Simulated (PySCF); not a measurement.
Species: B(OCMe2)F3, C3H6BF3O.
Bonds: B1–O2, B1–F12, B1–F13, B1–F14, O2–C3, C3–C4, C3–C5. Hydrogens: H6, H7, H8 on C4; H9, H10, H11 on C5.

A calculation gives these core lines: B 1s: 199.80 eV; C 1s: 292.32 (area 2), 295.10 (area 1) eV; O 1s: 539.91 eV; F 1s: 692.14 eV.

The calculation used delta-SCF UKS SCAN, pcX-2 on the ionised atom, pcseg-1 elsewhere, spin-free X2C (PySCF). Geometry: PBE0-D3(BJ)/def2-SVP, one conformer, isolated molecule.

**Question.** Which carbon gives which C 1s line?

**Answer.** 292.32 eV: C4/C5 (carbon bonded to C and 3 H); 295.10 eV: C3 (carbon bonded to 2 C and O). The listed C 1s values span 2.78 eV, from C4/C5 (bonded to C and 3 H) to C3 (bonded to O and 2 C).

Bonded neighbours of each site: B1: 3 F and O; O2: C and B; C3: O and 2 C; C4/C5: C and 3 H; F12/F13/F14: B.

**Question.** Which photon wavelength matches the O 1s of O2 (atom 2) threshold?

**Answer.** λ = hc/E = 12398.42 eV Å / 539.91 eV = 22.964 Å.

Topologically equivalent atoms share the value of their first member; where this conformer doesn't relate them by symmetry, their own values could differ. Spin contamination (⟨S²⟩ against 0.75 for a pure doublet) is marked for C 1s of C3 (0.86), which makes this value less certain.

Time: 2.1 min wall, 1.9 min CPU; peak memory 0.80 GiB. Hardware: Intel Xeon at 2.50 GHz, one thread, no GPU, shared host.
